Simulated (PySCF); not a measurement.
Predicted spectroscopic data

[PySCF: geometry: GFN2-xTB; σ from GIAO-PBE0/pcSseg-1; one conformer; gas phase; rapidly exchanging positions averaged; non-relativistic]

Shifts are taken against calculated references (same method and geometry level): TMS for 1H, 13C. Splittings of carbon signals by F and P are missing where no couplings were computed. Where no couplings were computed, multiplicities follow the n + 1 count of equivalent neighbours, and m marks all less simple cases (inequivalent or close neighbours, rings, F or P nearby). Shifts are as computed. Against solution values, carbons near 30 ppm lie about +3 ppm off and those near 130 ppm about +5 ppm; carbons on Cl a further +6 ppm. Of 1211 compounds with measured shifts, 218 miss one by over three times the rms of a fit or turn the order of signals round; such compounds aren't used in these exercises. Carbons bonded to Cl come out too deshielded.

Compound 1 (C$_{8}$H$_{11}$N). 1H NMR (500 MHz, computed): δ 8.93 (d, 1H), 7.85 (m, 1H), 7.31 (d, 1H), 7.24 (m, 1H), 2.76 (sept, 1H), 1.41 (d, 6H). 13C{1H} NMR (computed): δ 174.4, 155.7, 142.5, 127.2, 125.8, 42.0, 25.8. Structure: 2-isopropylpyridine (C(C)(C)c1ccccn1).

Compound 2 (C$_{5}$H$_{3}$ClO$_{2}$). 1H NMR (500 MHz, computed): δ 7.78 (m, 1H), 7.77 (m, 1H), 6.93 (m, 1H). 13C{1H} NMR (computed): δ 164.1 (C), 154.5 (CH), 151.6 (C), 130.2 (CH), 120.9 (CH). Structure: `O=C(Cl)c1ccco1`.

Compound 3 (C$_{8}$H$_{11}$N). 1H NMR (500 MHz, computed): δ 8.84 (s, 1H), 8.82 (d, 1H), 7.70 (d, 1H), 7.36 (m, 1H), 2.49 (t, 2H), 1.49 (m, 2H), 1.17 (t, 3H). 13C{1H} NMR (computed): δ 155.4 (CH), 153.1 (CH), 144.2 (C), 140.9 (CH), 128.2 (CH), 41.4 (CH2), 34.8 (CH2), 17.8 (CH3). Structure: `CCCc1cccnc1`.

Compound 4 (C$_{6}$H$_{4}$ClFO$_{2}$). 1H NMR (500 MHz, computed): δ 2.75 (m, 1H), 1.33 (d, 3H). 13C{1H} NMR (computed): δ 198.0, 197.6, 177.8, 147.5, 50.8, 15.8. Structure: `InChI=1S/C6H4ClFO2/c1-2-5(9)3(7)4(8)6(2)10/h2H,1H3/t2-/m0/s1`.

Time and hardware: 4 timed runs behind this (PBE0/pcSseg-1 NMR shielding; inputs of 11 to 20 atoms) needed 25 to 57 s of wall time each, on one thread of Arm Neoverse V1 (where recorded). Some hosts were shared with other jobs, which can slow a run.
